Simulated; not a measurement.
Reactions of `CCBC[SiH3]`.

Gas-phase electronic energies from the program, PBE0-D4/def2-TZVP geometries. CBS: MP2 limit from def2 TZ/QZ plus the TZ coupled-cluster correction, frozen cores. This one scheme is used for every species. DFT in def2-TZVPP. B3LYP here is the variant with VWN-RPA as its local correlation; programs differ in this. For As outer-core shells are correlated without core-valence functions, which leaves a few kJ/mol of doubt a bond. Scalar relativity is left out up to krypton. Each species was taken in one conformer, which may not be the lowest. Close contacts that the SMILES don't draw, and that count in the energies: S···B 2.14 Å in `BCSBO`.

```tsv
reaction	ωB97M-V (kJ/mol)	B3LYP-D4 (kJ/mol)	CCSD(T)/CBS(def2) (kJ/mol)
`CCBC[SiH3]` + NH₃ → `CCBCN` + SiH₄	98	95	102
`CCBC[SiH3]` + H₂ → `BC[SiH3]` + `CC`	-17	-19	-17
`CCBC[SiH3]` + `C=C(C)O` → `C=C(C)O[SiH3]` + `CBCC`	-59	-64	-60
`CCBC[SiH3]` + `[AsH3]` → `[SiH3]CB[AsH2]` + `CC`	-18	-22	-26
`CCBC[SiH3]` + `BN[SiH3]` → `BN([SiH3])CC` + `BC[SiH3]`	70	67	67
`CCBC[SiH3]` + `C=NBC` → `C=NBC[SiH3]` + `CBCC`	6	7	7
`CCBC[SiH3]` → `CCB(C)[SiH3]`	37	30	33
`CCBC[SiH3]` + H₂O → `OBC[SiH3]` + `CC`	-143	-145	-137
`CCBC[SiH3]` → `CBCC` + `[SiH2]`	244	242	249
`CCBC[SiH3]` + `BCSBO` → `CCBBO` + `BCSC[SiH3]`	205	195	203
```

Largest T1 diagnostic: 0.014, for `C=NBC`.

Wall times of runs on species here (2 to 16 atoms): PBE0-D4/def2-TZVPP single point (23 runs), 0.05 to 7 s each; PBE0-D4/def2-TZVP vibrational analysis (18 runs), 0.15 s to 7.2 min each. They ran on 2 to 4 threads of various AMD EPYC, Arm Neoverse and Intel Xeon processors (where recorded). Some hosts were shared, and the program was a development build.
